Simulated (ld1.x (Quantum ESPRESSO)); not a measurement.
# BP86 TM dataset for actinium (Ac), fully relativistic all-electron reference.

actinium, norm-conserving Troullier–Martins (Kleinman–Bylander form), made with ld1.x (Quantum ESPRESSO) 7.5 (BP86, fully relativistic). Core [Rn], reference 5f0 6d1 7s1 7p1. Waves: 7s (bound): rc 3.65 bohr; 7p (bound): rc 3.25 bohr; 6d (bound): rc 4.20 bohr; 5f (bound, empty): rc 1.30 bohr. Local part: the f channel. Core correction: a·sin(br)/r model core, default radius (core density twice the valence density).

Open shells are filled in proportion to 2j + 1 (rel_dist='average').

All-electron outer shells of the reference configuration (BP86, scalar-relativistic, ld1.x):

| shell | level (eV) | outermost node (bohr) | outermost maximum (bohr) |
| --- | --- | --- | --- |
| 6s | -42.02 | 0.83 | 1.45 |
| 6p | -21.49 | 0.95 | 1.75 |
| 7s | -4.83 | 1.90 | 3.67 |
| 6d | -3.32 | 1.17 | 2.62 |
| 7p | -1.87 | 2.38 | 5.14 |
| 5f | -1.27 | 0.47 | 1.27 |

Calculated quality:

```json
{
  "Cutoffs needed": "21 Ry and 30 Ry (the cutoffs (Ry, on a coarse ladder) from which the occupation-weighted sum of valence levels, in a spherical-Bessel basis at the reference potential, stays within 10 and 1 mRy of its value at 400 Ry) The cutoffs count occupied waves only; the empty 5f level needs 90 Ry at the loose tolerance.",
  "Ghost test": "ghost states, extra bound levels that the all-electron valence spectrum of the same l lacks: s at -380.8 eV, p1/2 at -143.1 eV, s at -92.4 eV, p3/2 at -67.0 eV, d5/2 at -36.7 eV and 3 more; a true bound ghost makes a file unfit for plane-wave use (spherical-Bessel basis up to 400 Ry, 20 bohr box)",
  "Configuration tests": "2 of 7 tests not solved or not reliable; not counted: 5f1 6d0 7s2 7p0 (solver errors, printed error -13.0 eV); 5f1 6d0 7s1 7p0 (pseudo-atom not self-consistent, printed error -46 meV)"
}
```

Generation and tests took about 11 s on one core of a shared server CPU.
